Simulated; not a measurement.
The structure below was handed to an optimiser as a first guess. [trisilylamine]+, multiplicity 4.

```xyz
13

Si     0.2783     1.6326     0.4445
N      0.0410     0.0356    -0.1321
Si    -1.5783    -0.5104    -0.4270
Si     1.3279    -1.1444    -0.0314
H     -0.6831     2.5458    -0.1613
H      0.1011     1.7104     1.9258
H      1.6707     2.0513     0.1493
H     -2.3348     0.5951    -1.0154
H     -1.5442    -1.6131    -1.4346
H     -2.2610    -0.9648     0.7829
H      1.3549    -1.7193     1.3137
H      1.0678    -2.1851    -1.0780
H      2.5596    -0.4338    -0.3363
```
Charge +1, spin multiplicity 4.

Describe the outcome of relaxing it with PBE0/def2-TZVP, unrestricted as run.

After 25 energy evaluations the energy has fallen by 88.4 kcal/mol and it ends as a complex of H8NSi3 + H (closest contact H8···H9 2.6 Å, total charge +1). Against the intended bonding: No longer counted as bonds: Si3–H9 (1.49 → 2.61 Å). The end point (Cs): minimum of the loosely bound pieces.

Final geometry:
```xyz
13

Si     0.2996     1.6994     0.4571
N      0.2078    -0.0626     0.0411
Si    -1.3596    -0.7892    -0.5406
Si     1.6697    -1.1206     0.1990
H     -1.0397     2.2692     0.2187
H      0.7210     1.6974     1.8783
H      1.3557     2.2153    -0.4459
H     -1.6464     0.0104    -1.7647
H     -3.8007    -1.3176    -1.3113
H     -2.2783    -0.5179     0.6009
H      1.2389    -2.1690     1.1535
H      1.8640    -1.6512    -1.1709
H      2.7679    -0.2637     0.6848
```

At this level the state lies 92.7 kcal/mol above the end found at multiplicity 2. At the end point <S²> = 3.76. Which piece holds the charge and spin is not read from the run. Distances between the pieces and their soft modes are only loosely converged. Bonds are judged by distance (1.2 times the sum of covalent radii, 1.32 for bridging hydrogen, 1.5 where pieces are held stiffly; atoms across a flat four-ring of two O, N, S or halogen bridges, and doubly bridged s-block atoms, are not joined).
